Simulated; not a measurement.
Saddle height: PBE against PBE0 for 8 period-3 main-group open-shell species (kcal/mol; each level at its own relaxed geometries; where no basis is named, def2-TZVP; DFT functionals carry a dispersion term only where D3 is named).

```tsv
species	quantity	PBE	PBE0	PBE − PBE0
H3O3Si (SMILES O[Si](O)O), doublet	Cs saddle (; mode on Si/O/H atoms) above the C3 minimum	20.7	24.6	-3.9
C3H9Si (SMILES [CH2][SiH](C)C), doublet	Cs saddle (; mode on H atoms) above the Cs minimum	0.2	0.2	0.0
[trisilane]+, doublet	C2v saddle (; mode on H atoms) above the C2 minimum	0.1	0.2	-0.1
Al(Me)(OSiH3) (SMILES [CH3][Al][O][SiH3]), doublet	C1 saddle (; mode on H atoms) above the Cs minimum	0.1	0.1	0.0
Al(Me)Cl (SMILES [CH3][Al][Cl]), doublet	Cs saddle (; mode on H atoms) above the Cs minimum	0.2	0.2	0.0
[trisilylamine]+, doublet	Cs saddle (; mode on H atoms) above the C3h minimum	0.5	0.5	0.0
[disilylmethane]+, doublet	C2v saddle (; mode on H atoms) above the C2 minimum	0.5	0.6	-0.1
CH7Si2 (SMILES [SiH3][CH][SiH3]), doublet	Cs saddle (; mode on H atoms) above the C2v minimum	0.2	0.2	0.0
```

Over these rows PBE lies above PBE0 in 0 and below it in 3. Mean signed difference -0.52 kcal/mol (median -0.02), mean absolute 0.53 kcal/mol. Range: -3.9 (H3O3Si (SMILES O[Si](O)O), doublet) to +0.0 (C3H9Si (SMILES [CH2][SiH](C)C), doublet); nearest: C3H9Si (SMILES [CH2][SiH](C)C), doublet; Al(Me)(OSiH3) (SMILES [CH3][Al][O][SiH3]), doublet; Al(Me)Cl (SMILES [CH3][Al][Cl]), doublet; [trisilylamine]+, doublet; CH7Si2 (SMILES [SiH3][CH][SiH3]), doublet.

Energies are electronic, between relaxed structures, without zero-point terms. PBE0 is itself an approximate functional, so these are differences between two approximations. How the rows were picked: each rests on the lowest structure that PBE0 found for a species, and only if it has the bonds drawn (isomer and cluster sets apart). 11 such values of this class stand on points that pass the checks (modes over 15 cm⁻¹, clear bonding, no singlet with degenerate open orbitals and, where defined, T1 under 0.022 for singlets or 0.03 for open shells and <S²> within 0.1 of the pure value); species with a large T1 in CCSD(T) are not taken. For 9 of them PBE reaches like points (same bonds, angles within 12°, torsions within 30°, angle sums at three-coordinate atoms within 8°; open shells and d metals also within 0.045 Å and 12 % in the top mode, and no diatomic both longer by over 0.015 Å and stiffer by over 3 % at one level) that pass too; the other 2 are left out, so the spread may be understated. These 8, one a species, are a random draw from those not tabulated elsewhere. Differences are taken before rounding.
